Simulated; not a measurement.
A structure relaxed at PBE-D4/def2-SVP, charge 0, singlet:

Cartesian coordinates in Å:
```
C -4.233 -0.296 0.293
C -3.950 -1.574 -0.108
C -2.516 -1.641 -0.256
C -1.856 -2.796 -0.652
C -0.478 -2.868 -0.795
C 0.201 -4.073 -1.207
C 1.535 -3.768 -1.237
C 1.641 -2.384 -0.843
C 2.856 -1.719 -0.759
C 2.965 -0.388 -0.382
C 4.233 0.298 -0.297
C 3.949 1.576 0.101
C 2.516 1.643 0.251
C 1.856 2.797 0.648
C 0.478 2.868 0.796
C -0.201 4.072 1.212
C -1.535 3.766 1.245
C -1.641 2.383 0.848
C -2.856 1.718 0.762
C -2.965 0.388 0.380
N -1.901 -0.434 0.043
N -0.403 1.821 0.570
N 1.901 0.435 -0.046
N 0.403 -1.822 -0.568
H -5.204 0.161 0.515
H -4.635 -2.411 -0.292
H -2.453 -3.694 -0.862
H -0.298 -5.022 -1.439
H 2.387 -4.408 -1.500
H 3.773 -2.271 -1.003
H 5.204 -0.160 -0.518
H 4.634 2.413 0.283
H 2.452 3.696 0.856
H 0.299 5.020 1.444
H -2.386 4.405 1.510
H -3.773 2.270 1.008
Be -0.001 0.000 0.000
```

(1) Give its formula, name or SMILES and point group.

(2) Summarise the bond lengths by kind (pairs closer than 1.2 times the sum of covalent radii, bridged metal pairs left out).

Results:

(1) Be porphine (C₂₀H₁₂BeN₄). Point group D4h (tolerance 0.1 Å).

(2) 20 × C–C 1.37 to 1.44 Å; 8 × C–N 1.39 Å; 4 × Be–N 1.95 Å; 12 × C–H 1.10 Å.

Single mean-field runs in def2-SVP are fitted with def2-universal-jkfit.

Timing: the PBE-D4/def2-SVP relaxation behind this (37 atoms in its input) took 14 s of wall time on one NVIDIA H100 GPU, with 2 threads of AMD EPYC 7R13. Launch command: `dft run in.yaml --threads 2 --pin off --events-out ev --progress --plain --max-ram 22528MiB --backend cuda --devices 0, --max-vram 18GiB`. The host and GPU were shared with other jobs. The program was a development build.
